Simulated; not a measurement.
`C#[C][AlH][CH2]C` + `[AlH2][SiH2]C[SiH3]` → `C[CH2][AlH][AlH2]` + `C#C[SiH2]C[SiH3]`  (redistribution)

Calculated with an electronic-structure code (gas phase, PBE0-D4/def2-TZVP geometries, no zero-point term in ΔE). CCSD(T)/CBS adds triple-zeta CCSD(T) − MP2 to the extrapolated MP2 energy (def2 sets, frozen cores). Functionals use def2-TZVPP. B3LYP here is the variant with VWN-RPA as its local correlation; programs differ in this. One conformer a species, not always the lowest.

(1) Is it downhill or uphill in electronic energy at CCSD(T)/CBS, and by how much? (Estimate.)

(2) What do these levels give: ωB97M-V, B2PLYP, PBE, r2SCAN, B3LYP, HF/def2-TZVPP? (Estimate.)

Largest T1 diagnostic among the species: 0.012.

## Answers

(1) The calculation gave: Uphill: ΔE = +36.9 kJ/mol.

(2) Computed: ωB97M-V 45.0, B2PLYP 32.2, PBE 38.6, r2SCAN 44.3, B3LYP 28.7, HF/def2-TZVPP 12.2 kJ/mol.

In def2-TZVPP, CCSD(T) changes the Hartree–Fock value by +23.0 kJ/mol (the triples alone add +4.2 kJ/mol) and MP2 changes it by +25.7 kJ/mol. The D4 term adds +7.3 kJ/mol with B3LYP and +3.8 kJ/mol with PBE0; it sums over pairs of atoms, weighted by their polarisabilities, and B3LYP, whose exchange is more repulsive, gets the larger term.

Wall times of runs on species here (12 to 13 atoms): PBE0-D4/def2-TZVPP single point (4 runs), 3 to 5.5 s each on 2 to 4 threads; PBE0-D4/def2-TZVP vibrational analysis, 4.2 min on 2 threads. The processor was Arm Neoverse V1. The hosts were shared, so the times are rough. The program was a development build.
